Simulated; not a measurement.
**Relative stability**

The two ends of one reaction step of CH$_{7}$GaO$_{2}$, closed shell (PBE0-D4/def2-TZVP).

A:

Ga1  (-0.792, -0.645, -1.108)
O2  (0.319, -1.996, -0.523)
H3  (-0.633, -0.238, -2.613)
H4  (-2.054, -0.438, -0.202)
H5  (1.063, -0.310, 0.203)
O6  (0.617, 0.529, -0.023)
C7  (0.248, 1.241, 1.154)
H8  (0.782, -2.457, -1.223)
H9  (-0.408, 0.642, 1.791)
H10  (1.142, 1.534, 1.708)
H11  (-0.284, 2.136, 0.836)
(Å)

B:

```json
{"atom": "Ga1", "x (Å)": "-0.8337", "y (Å)": "-0.3261", "z (Å)": "-0.9571"}
{"atom": "O2", "x (Å)": "0.5072", "y (Å)": "-1.9401", "z (Å)": "-0.5143"}
{"atom": "H3", "x (Å)": "-0.6570", "y (Å)": "-0.2476", "z (Å)": "-2.5110"}
{"atom": "H4", "x (Å)": "-2.1421", "y (Å)": "-0.5944", "z (Å)": "-0.1417"}
{"atom": "H5", "x (Å)": "1.0404", "y (Å)": "-1.2458", "z (Å)": "-0.0660"}
{"atom": "O6", "x (Å)": "0.4781", "y (Å)": "0.5558", "z (Å)": "-0.0001"}
{"atom": "C7", "x (Å)": "0.1984", "y (Å)": "1.3422", "z (Å)": "1.1237"}
{"atom": "H8", "x (Å)": "1.0161", "y (Å)": "-2.2522", "z (Å)": "-1.2692"}
{"atom": "H9", "x (Å)": "-0.6281", "y (Å)": "0.9418", "z (Å)": "1.7285"}
{"atom": "H10", "x (Å)": "1.0851", "y (Å)": "1.3960", "z (Å)": "1.7654"}
{"atom": "H11", "x (Å)": "-0.0646", "y (Å)": "2.3703", "z (Å)": "0.8417"}
```

Program: an electronic-structure code. Basis: def2-TZVPP. Cores are frozen in the correlated methods. Filled d shells of the heavier atoms are correlated. The def2 sets are not built for correlating such inner shells, so the correlated values are less sure here. B3LYP uses VWN-RPA correlation.

(1) Which structure is lower at CCSD(T), and by how much? (An estimate is asked for; the value comes from the calculation.)

No T1 diagnostic of these runs exceeds 0.013.

Results:

(1) Computed: A, by 2.98 kcal/mol (electronic energy, against the other). By their contacts, A is CH₇GaO₂ ([CH3][OH][GaH2][OH]) and B is CH₇GaO₂ ([CH3][O][GaH2][OH2]).

All methods give the same order:

| method | E(B) − E(A) (kcal/mol) |
| --- | --- |
| SPW92 | 1.58 |
| PBE-D4 | 2.13 |
| BLYP-D4 | 2.54 |
| r2SCAN-D4 | 2.51 |
| B97M-V | 2.41 |
| PBE0-D4 | 2.41 |
| B3LYP-D4 | 2.74 |
| r2SCAN0-D4 | 2.65 |
| BHLYP-D4 | 3.08 |
| CAM-B3LYP-D4 | 2.94 |
| wB97X-V | 2.98 |
| wB97M-V | 2.83 |
| B2PLYP | 2.88 |
| PBE-QIDH | 2.67 |
| RPA on PBE | 3.10 |
| HF | 3.75 |
| MP2 | 2.90 |
| CCSD | 3.16 |
| CCSD(T) | 2.98 |

Labels in which every atom is bracketed show which atoms are joined, not bond orders.

For scale, one of the runs: CCSD(T)/def2-TZVPP, 239 basis functions, launched by `dft run in.yaml --threads 8 --pin off --events-out ev --progress --plain --max-ram 19148MiB`. Time: 58 s of wall clock on 8 CPU threads of an Intel Xeon Platinum 8488C; the host was shared. Peak host memory: 4.8 GiB.
